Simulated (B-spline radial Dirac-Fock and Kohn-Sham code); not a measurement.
**Form factor and incoherent scattering function of Bh**

System: neutral bohrium in the configuration 1s2 2s2 2p6 3s2 3p6 3d10 4s2 4p6 4d10 4f14 5s2 5p6 5d10 5f14 6s2 6p6 6d7 (an excited configuration).

Calculated with a B-spline atomic structure program, using configuration-average Dirac-Fock orbitals. f₀ is the Fourier transform of the spherical electron density, S the Waller-Hartree incoherent function, and s = sin θ/λ.

| s (Å⁻¹) | f₀ | S |
| --- | --- | --- |
| 0 | 107.000 | 0.000 |
| 0.05 | 105.543 | 1.799 |
| 0.1 | 101.823 | 5.507 |
| 0.15 | 97.005 | 9.150 |
| 0.2 | 91.876 | 12.437 |
| 0.25 | 86.801 | 15.541 |
| 0.3 | 81.938 | 18.509 |
| 0.35 | 77.361 | 21.334 |
| 0.4 | 73.101 | 24.012 |
| 0.45 | 69.167 | 26.548 |
| 0.5 | 65.550 | 28.943 |
| 0.6 | 59.198 | 33.347 |
| 0.7 | 53.868 | 37.337 |
| 0.8 | 49.379 | 41.023 |
| 0.9 | 45.576 | 44.442 |
| 1 | 42.324 | 47.609 |
| 1.1 | 39.511 | 50.559 |
| 1.2 | 37.038 | 53.327 |
| 1.4 | 32.803 | 58.358 |
| 1.6 | 29.173 | 62.637 |
| 1.8 | 25.947 | 66.147 |
| 2 | 23.089 | 69.055 |
| 2.5 | 17.699 | 74.920 |
| 3 | 14.577 | 79.845 |
| 3.5 | 12.734 | 84.033 |
| 4 | 11.313 | 87.414 |
| 5 | 8.724 | 92.156 |
| 6 | 6.742 | 95.320 |

f₀ starts at the number of electrons, 107, and has fallen to half at s ≈ 0.71 Å⁻¹. The sum of ⟨r²⟩ over the electrons is 82.78 bohr². It fixes the forward electron scattering factor, f_e(0) = (a₀/3)Σ⟨r²⟩ = 14.601 Å.
